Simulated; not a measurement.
The caesium ion Cs10+, 45 electrons, occupied as [Kr] 4d9.

Calculated with a radial shooting solver on a logarithmic mesh with Libxc functionals: scalar-relativistic Kohn-Sham, LB94 model potential, spin-polarised, spherical densities, finite nucleus; open shells are filled with parallel spins first (spin-orbit coupling, left out, can overturn this in heavy ions); Fermi nuclear charge, rms radius 4.8041 fm.

Energy parts (hartree):
kinetic: 8196.2637
electron-nucleus: -18532.5396
Hartree: 2764.5332
(The LB94 potential has no energy functional, so no total or exchange-correlation energy is given.)

Orbitals (lengths in bohr, moments of r in powers of bohr; r(max) is where P^2 peaks):
orbital,occ.,eigenvalue (hartree),<1/r>,r(max),<r^4>
1s up,1,-1327.762,59.45,0.01678,2.230e-06
1s down,1,-1327.763,59.45,0.01678,2.230e-06
2s up,1,-214.1541,13.66,0.09478,0.0003739
2s down,1,-214.1504,13.66,0.09478,0.0003738
2p up,3,-192.9766,13.04,0.07606,0.0002709
2p down,3,-192.9747,13.04,0.07606,0.0002709
3s up,1,-49.72361,4.917,0.2725,0.01560
3s down,1,-49.71954,4.915,0.2726,0.01561
3p up,3,-42.88305,4.677,0.2665,0.01625
3p down,3,-42.87818,4.676,0.2666,0.01626
3d up,5,-32.81645,4.442,0.2198,0.01376
3d down,5,-32.80769,4.441,0.2199,0.01377
4s up,1,-14.15427,2.039,0.6386,0.4125
4s down,1,-14.13036,2.041,0.6382,0.4119
4p up,3,-11.94974,1.884,0.6680,0.5364
4p down,3,-11.92443,1.886,0.6676,0.5360
4d up,5,-8.71679,1.646,0.7102,0.8583
4d down,4,-8.69148,1.647,0.7098,0.8588

The highest occupied level is 4d down at -236.51 eV. The density falls to 0.001 e/bohr^3 at r = 2.07 bohr. The electron density at the nucleus is 3.063e+05 e/bohr^3 (large components only). Summed over all electrons, <r^2> = 13.12 bohr^2, which gives a Langevin (diamagnetic) susceptibility term of -10.4 x 10^-6 cm^3/mol. The spin density at the nucleus is -0.902 e/bohr^3 (1s 0.103, 2s -1.144, 3s 1.991, 4s -1.851). Spin moment in Bohr magnetons: 1. For comparison, the ionisation energy in NIST's Atomic Spectra Database is 233 eV (theoretical). In exact Kohn-Sham theory the highest level is minus the ionisation energy, but local and semilocal functionals leave it too shallow, through self-interaction and a potential that decays too fast; potentials with the right tail come closer.

Cost: the run behind this needed 0.19 s (wall time) on one thread (processor not recorded).
